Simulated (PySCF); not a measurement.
Basis-set dependence of population analyses: `FC(Br)(Br)Br`

CBr3F.
SMILES with atom numbers: `[F:1][C:2]([Br:3])([Br:4])[Br:5]`

PBE0 throughout (PySCF), one geometry, spherical d and f functions. Geometry: PBE0-D3(BJ)/def2-SVP; no solvent, vibrations or thermal averaging. The calculation is non-relativistic, for bromine too. Atoms taken as equivalent share a column and are averaged.

Mulliken charges (e):

| basis | functions | F1 | C2 | Br3/Br4/Br5 |
| --- | --- | --- | --- | --- |
| STO-3G | 64 | -0.037 | -0.021 | +0.019 |
| pcSseg-0 | 93 | -0.259 | -0.456 | +0.238 |
| 6-31G | 99 | -0.216 | -0.449 | +0.222 |
| cc-pVDZ | 109 | -0.100 | -0.099 | +0.066 |
| 6-31G* | 124 | -0.230 | +0.113 | +0.039 |
| def2-SVP | 124 | -0.127 | +0.016 | +0.037 |
| aug-cc-pVDZ | 154 | -0.257 | -0.847 | +0.368 |
| cc-pVTZ | 189 | -0.100 | +0.089 | +0.004 |
| def2-TZVP | 206 | -0.090 | +0.149 | -0.020 |

IAO charges (e):

| basis | functions | F1 | C2 | Br3/Br4/Br5 |
| --- | --- | --- | --- | --- |
| STO-3G | 64 | -0.064 | -0.152 | +0.072 |
| pcSseg-0 | 93 | -0.181 | +0.002 | +0.060 |
| 6-31G | 99 | -0.198 | +0.015 | +0.061 |
| cc-pVDZ | 109 | -0.216 | +0.123 | +0.031 |
| 6-31G* | 124 | -0.214 | +0.115 | +0.033 |
| def2-SVP | 124 | -0.218 | +0.116 | +0.034 |
| aug-cc-pVDZ | 154 | -0.231 | +0.129 | +0.034 |
| cc-pVTZ | 189 | -0.231 | +0.128 | +0.034 |
| def2-TZVP | 206 | -0.234 | +0.129 | +0.035 |

Hirshfeld charges (e):

| basis | functions | F1 | C2 | Br3/Br4/Br5 |
| --- | --- | --- | --- | --- |
| STO-3G | 64 | -0.006 | +0.212 | -0.069 |
| pcSseg-0 | 93 | -0.072 | +0.124 | -0.018 |
| 6-31G | 99 | -0.066 | +0.130 | -0.021 |
| cc-pVDZ | 109 | -0.044 | +0.123 | -0.026 |
| 6-31G* | 124 | -0.043 | +0.148 | -0.035 |
| def2-SVP | 124 | -0.056 | +0.128 | -0.024 |
| aug-cc-pVDZ | 154 | -0.069 | +0.092 | -0.008 |
| cc-pVTZ | 189 | -0.057 | +0.105 | -0.016 |
| def2-TZVP | 206 | -0.065 | +0.101 | -0.012 |

ESP-fitted charges (e):

| basis | functions | F1 | C2 | Br3/Br4/Br5 |
| --- | --- | --- | --- | --- |
| STO-3G | 64 | +0.042 | +0.092 | -0.045 |
| pcSseg-0 | 93 | +0.012 | -0.222 | +0.070 |
| 6-31G | 99 | +0.040 | -0.308 | +0.089 |
| cc-pVDZ | 109 | +0.165 | -0.615 | +0.150 |
| 6-31G* | 124 | +0.168 | -0.595 | +0.142 |
| def2-SVP | 124 | +0.156 | -0.611 | +0.152 |
| aug-cc-pVDZ | 154 | +0.165 | -0.622 | +0.153 |
| cc-pVTZ | 189 | +0.152 | -0.570 | +0.139 |
| def2-TZVP | 206 | +0.150 | -0.572 | +0.141 |

Problem. Which scheme is steadiest as the basis changes?

Solution. Largest range over the bases for any column: Hirshfeld 0.12 e, IAO 0.28 e, ESP-fitted 0.71 e, Mulliken 1.00 e. Hirshfeld charges move least and Mulliken charges most, counted in e. Without the minimal STO-3G basis the ranges are Hirshfeld 0.06, IAO 0.13, ESP-fitted 0.40, Mulliken 1.00 e.

Problem. How much do the charges still move between the two largest bases, cc-pVTZ and def2-TZVP?

Solution. At most, over all atoms: Mulliken 0.060 e, IAO 0.003 e, Hirshfeld 0.008 e, ESP-fitted 0.002 e.

Problem. What do the same runs give for the total energy, the frontier levels and the dipole moment?

Solution. 
```json
{"basis": "STO-3G", "energy (Eh)": "-7773.2778", "HOMO (eV)": "-5.51", "LUMO (eV)": "1.95", "μ (D)": "0.62"}
{"basis": "pcSseg-0", "energy (Eh)": "-7850.3988", "HOMO (eV)": "-8.44", "LUMO (eV)": "-2.27", "μ (D)": "0.63"}
{"basis": "6-31G", "energy (Eh)": "-7858.1791", "HOMO (eV)": "-8.41", "LUMO (eV)": "-2.39", "μ (D)": "0.65"}
{"basis": "cc-pVDZ", "energy (Eh)": "-7859.2823", "HOMO (eV)": "-8.19", "LUMO (eV)": "-2.11", "μ (D)": "0.37"}
{"basis": "6-31G*", "energy (Eh)": "-7858.4286", "HOMO (eV)": "-8.27", "LUMO (eV)": "-2.26", "μ (D)": "0.30"}
{"basis": "def2-SVP", "energy (Eh)": "-7858.3149", "HOMO (eV)": "-8.20", "LUMO (eV)": "-2.01", "μ (D)": "0.44"}
{"basis": "aug-cc-pVDZ", "energy (Eh)": "-7859.3042", "HOMO (eV)": "-8.33", "LUMO (eV)": "-2.34", "μ (D)": "0.39"}
{"basis": "cc-pVTZ", "energy (Eh)": "-7859.5508", "HOMO (eV)": "-8.30", "LUMO (eV)": "-2.23", "μ (D)": "0.35"}
{"basis": "def2-TZVP", "energy (Eh)": "-7859.4203", "HOMO (eV)": "-8.30", "LUMO (eV)": "-2.21", "μ (D)": "0.36"}
```

The dipole is fixed by the density alone, so its range of 0.35 D shows that the density itself changes with the basis, not only its division among atoms.

Cost: 9 timed runs behind this (inputs of 5 atoms) needed 5.8 to 38 s of wall time each (median 15 s), on one thread of Intel Xeon Platinum 8375C (where recorded). For example: PBE0/STO-3G NMR shielding, 5.8 s; PBE0/6-31G NMR shielding, 12 s; PBE0/def2-SVP NMR shielding, 15 s; PBE0/6-31G* NMR shielding, 16 s; PBE0/aug-cc-pVDZ NMR shielding, 26 s; PBE0/cc-pVTZ NMR shielding, 38 s. Each time covers all that its run computed. Some hosts were shared with other jobs, which can slow a run.
